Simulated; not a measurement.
`[OH][InH][F]` + `N#CO` → `N#C[O][InH][F]` + H₂O  (ligand exchange at the In–O bond)

Isolated molecules relaxed with PBE0-D4/def2-TZVP; ΔE leaves out vibrations. CCSD(T)/CBS is the MP2 limit (def2-TZVPP, def2-QZVPP) plus CCSD(T) − MP2 in def2-TZVPP, frozen cores. This one scheme is used for every species. DFT in def2-TZVPP. B3LYP here is the variant with VWN-RPA as its local correlation; programs differ in this. def2 core potentials past Kr. For In outer-core shells are correlated without core-valence functions, which leaves a few kJ/mol of doubt a bond. One conformer a species, not always the lowest.

`[OH][InH][F]`:

Z-matrix (Å, degrees):
```
In
O 1 1.966
F 1 1.944 2 106.4
H 1 1.691 2 134.0 3 -180.0
H 2 0.960 1 113.7 3 180.0
```

`N#CO`:

```xyz
4

N    -0.965    0.308    1.259
C    -0.263   -0.034    0.412
O     0.527   -0.480   -0.506
H     0.701    0.205   -1.165
```

`N#C[O][InH][F]`:

Cartesian coordinates in Å:
```
N -0.917 -0.033 2.560
C -0.252 -0.288 1.646
O 0.500 -0.594 0.671
In 0.352 0.086 -1.232
F -1.146 1.285 -1.284
H 1.462 -0.456 -2.362
```

H₂O:

Z-matrix (Å, degrees):
```
O
H 1 0.960
H 1 0.960 2 105.1
```

```
             level  ΔE (kJ/mol)  difference from CCSD(T)/CBS
            PBE-D4        -35.8                          3.9
         r2SCAN-D4        -39.6                          0.1
          B3LYP-D4        -40.2                         -0.5
           ωB97X-V        -37.5                          2.2
            B2PLYP        -37.5                          2.2
               PBE        -33.6                          6.1
            r2SCAN        -38.9                          0.8
             B3LYP        -36.8                          2.9
    MP2/def2-TZVPP        -39.4                          0.3
SCS-MP2/def2-TZVPP        -38.7                          1.0
   CCSD/def2-TZVPP        -39.4                          0.3
CCSD(T)/def2-TZVPP        -38.9                          0.8
    MP2/def2-QZVPP        -40.3                         -0.6
      HF/CBS(def2)        -48.9                         -9.2
     MP2/CBS(def2)        -40.3                         -0.6
    CCSD/CBS(def2)        -40.3                         -0.6
       CCSD(T)/CBS        -39.7                            0
```

Largest T1 diagnostic among the species: 0.017.

The D4 term adds −3.5 kJ/mol with B3LYP and −2.0 kJ/mol with PBE0; it sums over pairs of atoms, weighted by their polarisabilities, and B3LYP, whose exchange is more repulsive, gets the larger term. In def2-TZVPP, CCSD(T) changes the Hartree–Fock value by +8.7 kJ/mol (the triples alone add +0.5 kJ/mol) and MP2 changes it by +8.2 kJ/mol. From PBE to PBE0 (25 % exact exchange), in def2-TZVPP and without D4, ΔE moves by −3.7 kJ/mol.

CCSD(T)/CBS has its own doubt, a few kJ/mol and more with outer-core shells, so smaller differences from it don't rank the levels.

Wall-clock times of runs on species here (3 to 6 atoms): PBE-D4/def2-TZVPP single point (4 runs), 0.25 to 3.1 s each on 2 threads; B3LYP-D4/def2-TZVPP single point (4 runs), 0.25 to 6 s each on 2 threads; wB97X-V/def2-TZVPP single point (4 runs), 0.5 to 11 s each on 2 threads; CCSD(T)/def2-TZVPP single point (4 runs), 0.3 s to 2.7 min each on 2 threads, plus one NVIDIA H100 GPU for one of the runs; PBE0-D4/def2-TZVP relaxation (4 runs), 0.8 to 42 s each on 2 threads; PBE0-D4/def2-TZVP vibrational analysis (3 runs), 0.8 s to 2.2 min each on 2 threads. They ran on AMD EPYC 7R13 or Arm Neoverse V1 (where recorded). Some hosts and some GPUs were shared, and the program was a development build.
